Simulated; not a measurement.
Species: the neodymium ion Nd4+. Configuration: [Xe] 4f1 6p1 (not the ground configuration).

Calculated with a radial shooting solver on a logarithmic mesh with Libxc functionals: scalar-relativistic Kohn-Sham, r2SCAN, spin-polarised, spherical densities, finite nucleus; open shells are filled with parallel spins first (spin-orbit coupling, left out, can overturn this in heavy ions); meta-GGA in the generalised Kohn-Sham scheme; Fermi nuclear charge, rms radius 4.9123 fm.

Energy parts (hartree):
part                       energy
total                  -9620.5915
kinetic                10239.7215
electron-nucleus      -23233.6342
Hartree                 3593.4914
exchange-correlation    -220.1702

Orbitals (lengths in bohr, moments of r in powers of bohr; r(max) is where P^2 peaks):
[
 {"orbital": "1s up", "occ.": "1", "eigenvalue (hartree)": "-1599.765", "<r^4>": "1.529e-06", "<r>": "0.02363", "r(max)": "0.01510"},
 {"orbital": "1s down", "occ.": "1", "eigenvalue (hartree)": "-1599.764", "<r^4>": "1.529e-06", "<r>": "0.02363", "r(max)": "0.01510"},
 {"orbital": "2s up", "occ.": "1", "eigenvalue (hartree)": "-261.5562", "<r^4>": "0.0002491", "<r>": "0.1010", "r(max)": "0.08546"},
 {"orbital": "2s down", "occ.": "1", "eigenvalue (hartree)": "-261.5562", "<r^4>": "0.0002491", "<r>": "0.1010", "r(max)": "0.08546"},
 {"orbital": "2p up", "occ.": "3", "eigenvalue (hartree)": "-233.9427", "<r^4>": "0.0001837", "<r>": "0.08882", "r(max)": "0.06894"},
 {"orbital": "2p down", "occ.": "3", "eigenvalue (hartree)": "-233.9421", "<r^4>": "0.0001837", "<r>": "0.08882", "r(max)": "0.06894"},
 {"orbital": "3s up", "occ.": "1", "eigenvalue (hartree)": "-59.06565", "<r^4>": "0.009881", "<r>": "0.2659", "r(max)": "0.2435"},
 {"orbital": "3s down", "occ.": "1", "eigenvalue (hartree)": "-59.04796", "<r^4>": "0.009872", "<r>": "0.2659", "r(max)": "0.2435"},
 {"orbital": "3p up", "occ.": "3", "eigenvalue (hartree)": "-50.31050", "<r^4>": "0.01035", "<r>": "0.2643", "r(max)": "0.2386"},
 {"orbital": "3p down", "occ.": "3", "eigenvalue (hartree)": "-50.29254", "<r^4>": "0.01034", "<r>": "0.2642", "r(max)": "0.2386"},
 {"orbital": "3d up", "occ.": "5", "eigenvalue (hartree)": "-38.16416", "<r^4>": "0.008504", "<r>": "0.2419", "r(max)": "0.1965"},
 {"orbital": "3d down", "occ.": "5", "eigenvalue (hartree)": "-38.14975", "<r^4>": "0.008490", "<r>": "0.2418", "r(max)": "0.1964"},
 {"orbital": "4s up", "occ.": "1", "eigenvalue (hartree)": "-13.83427", "<r^4>": "0.2428", "<r>": "0.6031", "r(max)": "0.5634"},
 {"orbital": "4s down", "occ.": "1", "eigenvalue (hartree)": "-13.78716", "<r^4>": "0.2428", "<r>": "0.6030", "r(max)": "0.5634"},
 {"orbital": "4p up", "occ.": "3", "eigenvalue (hartree)": "-10.92286", "<r^4>": "0.3135", "<r>": "0.6363", "r(max)": "0.5870"},
 {"orbital": "4p down", "occ.": "3", "eigenvalue (hartree)": "-10.87530", "<r^4>": "0.3136", "<r>": "0.6362", "r(max)": "0.5869"},
 {"orbital": "4d up", "occ.": "5", "eigenvalue (hartree)": "-6.76243", "<r^4>": "0.4891", "<r>": "0.6915", "r(max)": "0.6126"},
 {"orbital": "4d down", "occ.": "5", "eigenvalue (hartree)": "-6.71399", "<r^4>": "0.4904", "<r>": "0.6916", "r(max)": "0.6126"},
 {"orbital": "5s up", "occ.": "1", "eigenvalue (hartree)": "-3.40306", "<r^4>": "6.153", "<r>": "1.365", "r(max)": "1.264"},
 {"orbital": "5s down", "occ.": "1", "eigenvalue (hartree)": "-3.37806", "<r^4>": "6.310", "<r>": "1.374", "r(max)": "1.268"},
 {"orbital": "5p up", "occ.": "3", "eigenvalue (hartree)": "-2.59194", "<r^4>": "9.812", "<r>": "1.523", "r(max)": "1.392"},
 {"orbital": "5p down", "occ.": "3", "eigenvalue (hartree)": "-2.57319", "<r^4>": "9.848", "<r>": "1.528", "r(max)": "1.398"},
 {"orbital": "4f up", "occ.": "1", "eigenvalue (hartree)": "-2.28304", "<r^4>": "1.656", "<r>": "0.8499", "r(max)": "0.6225"},
 {"orbital": "4f down", "occ.": "0", "eigenvalue (hartree)": "-2.23512", "<r^4>": "1.680", "<r>": "0.8524", "r(max)": "0.6228"},
 {"orbital": "5d up", "occ.": "0", "eigenvalue (hartree)": "-1.51172", "<r^4>": "28.58", "<r>": "1.944", "r(max)": "1.697"},
 {"orbital": "5d down", "occ.": "0", "eigenvalue (hartree)": "-1.48068", "<r^4>": "25.10", "<r>": "1.897", "r(max)": "1.696"},
 {"orbital": "6s up", "occ.": "0", "eigenvalue (hartree)": "-1.22963", "<r^4>": "133.2", "<r>": "2.992", "r(max)": "2.824"},
 {"orbital": "6s down", "occ.": "0", "eigenvalue (hartree)": "-1.11553", "<r^4>": "128.0", "<r>": "2.919", "r(max)": "2.752"},
 {"orbital": "6p up", "occ.": "1", "eigenvalue (hartree)": "-1.01183", "<r^4>": "207.3", "<r>": "3.351", "r(max)": "3.196"}
]

The highest occupied level is 6p up at -27.533 eV. The configuration is held as typed, so some empty levels lie below it. Summed over all electrons, <r^2> = 43.63 bohr^2, which gives a Langevin (diamagnetic) susceptibility term of -34.6 x 10^-6 cm^3/mol. The spin density at the nucleus is 2.230 e/bohr^3 (1s -0.156, 2s 0.021, 3s -2.286, 4s 0.305, 5s 4.346). The electron density at the nucleus is 4.723e+05 e/bohr^3 (large components only).

The run behind this took 0.23 s of wall time on one thread of Intel Xeon Platinum 8559C. The host was shared with other jobs.
